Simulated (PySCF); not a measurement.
NICS in rings of unrelated molecules.

NICS is the negative of the GIAO shielding at a point without a nucleus: at the ring centre (0) and 1 Å above and below it (1); zz is the component along the ring normal. Level: GIAO PBE0/pcSseg-1 (PySCF, non-relativistic, gas phase) on the GFN2-xTB geometries, one conformer each. Atom numbers follow the mapped SMILES.

Question: Order these rings by mean NICS(1)zz, lowest (most negative) first (ppm).
A. ring Si6–S7–C8–C9–S10 in `[CH3:1]/[C:2](=[CH:3]/[F:4])[S:5][SiH:6]1[S:7][CH2:8][CH2:9][S:10]1`
B. ring C5–C6–S7–C8–C10 in `[O:1]=[S:2](=[O:3])([OH:4])[c:5]1[cH:6][s:7][c:8]([O-:9])[cH:10]1` (charge -1)
C. ring C3–C4–C5 in `[F:1][CH2:2][CH:3]1[CH2:4][CH2:5]1`
D. ring C3–C4–C5–C6–C8 in `[CH:1]#[C:2][C:3]1=[CH:4][CH2:5][C@H:6]([CH3:7])[CH2:8]1`
E. ring C4–C5–C6–S7–C8–C9 in `[CH2:1]=[C:2]([F:3])[c:4]1[cH:5][cH:6][s+:7][cH:8][cH:9]1` (charge +1)
F. ring C6–C7–C8–O9–C10 in `[CH3:1][N:2]([CH3:3])[Si@@H:4]([OH:5])[c:6]1[cH:7][cH:8][o:9][cH:10]1`
G. ring C3–N4–C5–C6–N7–C8 in `[CH2:1]=[CH:2][c:3]1[n:4][cH:5][cH:6][n:7][c:8]1[SiH2:9][F:10]`

Answer: F (-27.8), G (-24.8), C (-23.0), E (-21.4), B (-13.6), A (-3.0), D (-1.3).

```csv
SMILES,ring,NICS(0),NICS(1),NICS(1)zz,HOMA,rms pucker (Å),ring atoms with four or more neighbours
CN(C)[Si@@H](O)c1ccoc1,5-membered ring with O; formal bonds all aromatic,-12.3,-10.9,-27.8,0.45,0.00,0
C=Cc1nccnc1[SiH2]F,6-membered ring with 2 N; formal bonds all aromatic,-4.4,-10.2,-24.8,0.97,0.00,0
FCC1CC1,3-membered carbocycle; formal bonds all single,-43.6,-8.7,-23.0,–,0.00,3
C=C(F)c1cc[s+]cc1,6-membered ring with S; formal bonds all aromatic,-6.6,-9.5,-21.4,0.91,0.00,0
O=S(=O)(O)c1csc([O-])c1,5-membered ring with S; formal bonds all aromatic,-10.8,-7.2,-13.6,0.13,0.00,0
C/C(=C/F)S[SiH]1SCCS1,5-membered ring with 2 S and Si; formal bonds all single,-9.1,-5.2,-3.0,–,0.23,3
C#CC1=CC[C@H](C)C1,"5-membered carbocycle; formal bonds 1 double, 4 single",-2.6,-3.0,-1.3,–,0.09,3
```

NICS(0) gives another order. The isotropic NICS(1) gives another order. Over the 4 rings with a HOMA value its correlation coefficient with NICS(1)zz is -0.54. HOMA uses Krygowski's 1993 parameters; it is left out where a ring has a four-coordinate atom, a triple bond, no multiple bond or a kind of bond without parameters. NICS(1) and NICS(1)zz are means over the two faces.

Run times: 7 timed runs behind this (PBE0/pcSseg-1 NMR shielding; inputs of 12 to 21 atoms) took 12 to 98 s of wall time each (median 44 s), on one thread of various Arm Neoverse and Intel Xeon processors. The hosts were shared, so the times are rough.
